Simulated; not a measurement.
Values are calculated unless marked as measured or tabulated.
Species: S+. Configuration: [Ne] 3s2 3p3. Level of theory: Dirac Kohn-Sham, PBEsol, spin-unpolarised, spherical densities, point nucleus; open shells fill j = l - 1/2 first (a radial shooting solver on a logarithmic mesh with Libxc functionals).

Radial electron density D(r) = 4 pi r^2 rho(r):

r (bohr),D(r) (e/bohr)
0.003977,0.4866
0.004485,0.6076
0.005097,0.7683
0.005747,0.9550
0.006479,1.184
0.007306,1.464
0.008237,1.803
0.009287,2.213
0.01056,2.740
0.0119,3.331
0.01342,4.027
0.01513,4.840
0.01706,5.776
0.01923,6.840
0.02186,8.113
0.02465,9.423
0.02779,10.82
0.03133,12.28
0.03533,13.74
0.03983,15.13
0.04491,16.38
0.05104,17.45
0.05755,18.11
0.06489,18.37
0.07316,18.19
0.08249,17.57
0.093,16.57
0.1057,15.24
0.1192,13.96
0.1344,12.87
0.1515,12.19
0.1708,12.09
0.1926,12.63
0.2189,13.80
0.2468,15.21
0.2783,16.55
0.3138,17.46
0.3538,17.60
0.3989,16.79
0.4533,14.92
0.5111,12.47
0.5763,9.726
0.6498,7.134
0.7326,5.053
0.826,3.685
0.9314,3.031
1.059,2.930
1.193,3.109
1.346,3.285
1.517,3.274
1.711,3.008
1.929,2.526
2.192,1.891
2.472,1.303
2.787,0.8105
3.142,0.4538
3.543,0.2278
3.994,0.1019
4.54,0.03750
5.119,0.01262
5.771,0.003594
6.507,0.0008483

D(r) has 3 maxima, at r = 0.0654, 0.340, 1.42 bohr, and minima at 0.164, 1.02 bohr, inside which lie 2.19, 10.37 electrons.

Run time: the run behind this took 0.1 s of wall time on one thread (processor not recorded).
